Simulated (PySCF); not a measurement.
C₆H₅Cl₃Si.
Z-matrix (Å and degrees, PBE0-D3(BJ)/def2-SVP geometry), rows numbered from 1:
```
Cl
Si  1  2.0519
Cl  2  2.0518  1  107.75
Cl  2  2.0511  1  107.89  3  -117.63
C   2  1.8492  1  111.43  3   121.16
C   5  1.4015  2  120.73  1    97.98
C   6  1.3929  5  120.30  2  -178.23
C   7  1.3941  6  120.00  5    -0.09
C   8  1.3949  7  120.13  6    -0.16
C   9  1.3921  8  119.99  7     0.08
H   6  1.0929  5  119.92  2     2.26
H   7  1.0923  6  119.82  5  -179.84
H   8  1.0926  7  119.94  6  -179.87
H   9  1.0924  8  120.15  7  -179.58
H  10  1.0934  5  120.10  2    -2.44
```

The closed-shell ground state was solved at several levels (PySCF, density fitting, gas phase, non-relativistic).

```csv
level,basis functions,total energy (Eh),HOMO (eV),LUMO (eV),gap (eV),dipole (D)
PBE0/pcSseg-1,223,-1900.9613,-7.92,-1.41,6.51,3.12
B3LYP/pcSseg-1,223,-1901.8827,-7.66,-1.53,6.13,3.03
```

(1) Estimate the row for CAM-B3LYP/def2-SVPD, a basis of 265 functions; the other rows only guide the guess.

(2) Over all these levels, which gives the widest orbital gap and which the narrowest?

(3) How far do the dipole and the HOMO energy spread over the levels?

Answers

(1) Total energy -1901.1561 Eh, HOMO -9.07 eV, LUMO -0.31 eV, gap 8.76 eV, dipole 2.90 D.

(2) CAM-B3LYP/def2-SVPD (range-separated hybrid) has the widest, 8.76 eV, and B3LYP/pcSseg-1 (global hybrid, 20 % exact exchange) the narrowest, 6.13 eV. Functional and basis both differ between the two, so the spread mixes both effects.

(3) The dipole runs from 2.90 to 3.12 D (mean 3.02 D) and the HOMO from -9.07 to -7.66 eV.

Wall time of the runs with 15 atoms in the input: B3LYP/pcSseg-1 NMR shielding, 42 s; PBE0/pcSseg-1 NMR shielding, 45 s; TDDFT CAM-B3LYP/def2-SVPD, 8.7 min. They ran on one thread (processor not recorded). This isn't a like-for-like benchmark.
